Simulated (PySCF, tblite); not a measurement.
Isomers of C6H13PSi. Level: GFN2-xTB in tblite, geometry and Hessian alike; calculated harmonic values, unscaled, isolated species. The method is semi-empirical: single wavenumbers can be off by several per cent or more. Modes of hydrogen on silicon can be 10 to 20 % off. One conformer each.

Electronic energies: PBE0/pcSseg-1 single points on the GFN2-xTB geometries (PySCF, gas phase).

```csv
SMILES,"electronic energy, lowest = 0 (kcal/mol)"
[SiH3]/C=P/C1CCCC1,3.4
CC#CP(C)[SiH](C)C,0.0
C=C(C)P1CC([SiH3])C1,15.4
```

Q: How do GFN2-xTB zero-point energies change the relative energies?

A: 
| SMILES | ZPE (kcal/mol) | of it from modes above 1550 cm⁻¹ | electronic (kcal/mol) | with ZPE, lowest = 0 (kcal/mol) | lowest mode (cm⁻¹) | rings |
| --- | --- | --- | --- | --- | --- | --- |
| CC#CP(C)[SiH](C)C | 104.1 | 58.2 | 0.0 | 0.0 | 22 | 0 |
| [SiH3]/C=P/C1CCCC1 | 106.2 | 52.2 | 3.4 | 5.5 | 48 | 1 |
| C=C(C)P1CC([SiH3])C1 | 103.8 | 55.0 | 15.4 | 15.0 | 41 | 1 |

The zero-point energies span 2.4 kcal/mol, from `C=C(C)P1CC([SiH3])C1` to `[SiH3]/C=P/C1CCCC1`. The order is unchanged.

Q: And how do the electronic energies of GFN2-xTB itself compare?

A: `CC#CP(C)[SiH](C)C` 26.3; `[SiH3]/C=P/C1CCCC1` 0.0; `C=C(C)P1CC([SiH3])C1` 10.7 kcal/mol, lowest = 0. Against the energies above, taken from the same isomer `CC#CP(C)[SiH](C)C`, the largest difference is 31.0 kcal/mol.

Wall time of the runs with 21 atoms in the input, where recorded: PBE0/pcSseg-1 NMR shielding in PySCF (3 runs), 41 to 60 s each. They ran on one thread of Arm Neoverse V1 (where recorded). Each time covers all that its run computed. Some hosts were shared, so the times are rough.
